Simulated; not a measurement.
Results of a calculation; reference values are marked as such.
Species: the francium ion Fr+. Configuration: [Xe] 4f14 5d9.5 6s2 6p6 5f0.5 (fractional occupations, a model configuration). Code: a radial shooting solver on a logarithmic mesh with Libxc functionals. Model: scalar-relativistic Kohn-Sham, BLYP, spin-polarised, spherical densities, finite nucleus; open shells are filled with parallel spins first (spin-orbit coupling, left out, can overturn this in heavy ions); Fermi nuclear charge, rms radius 5.6951 fm.

Normalised radial functions P(r) = r R(r), r in bohr:

r	6s down	6p down
0.0008115	0.0438	0.0011
0.001145	0.0553	0.0018
0.001602	0.0682	0.0032
0.00226	0.0827	0.0055
0.003187	0.0969	0.0095
0.004496	0.1078	0.0163
0.006342	0.1101	0.0274
0.008946	0.0961	0.0447
0.01252	0.0584	0.0688
0.01766	-0.0092	0.0996
0.02491	-0.0957	0.1277
0.03513	-0.1618	0.1323
0.04956	-0.1415	0.0826
0.06991	0.0077	-0.0349
0.09783	0.1961	-0.1612
0.138	0.2004	-0.1620
0.1946	-0.0996	0.0495
0.2746	-0.3337	0.2606
0.3873	-0.0282	0.1117
0.5463	0.4575	-0.2947
0.7645	0.2853	-0.3629
1.078	-0.4796	0.1335
1.521	-0.9104	0.6808
2.146	-0.6732	0.7627
3.027	-0.2564	0.4614
4.235	-0.0505	0.1644
5.974	-0.0039	0.0292
8.427	-0.0001	0.0021
11.89	0.0000	0.0000
16.77	0.0000	0.0000
23.65	0.0000	0.0000

6s down: eigenvalue -37.201 eV, 5 radial nodes at r = 0.0170, 0.0690, 0.177, 0.394, 0.878 bohr, <r> = 1.73 bohr, 90 % of the charge inside 2.48 bohr. 6p down: eigenvalue -20.187 eV, 4 radial nodes at r = 0.0641, 0.183, 0.427, 1.00 bohr, <r> = 2.17 bohr, 90 % of the charge inside 3.17 bohr.

The calculation behind this took 0.32 s of wall time on one thread (processor not recorded).
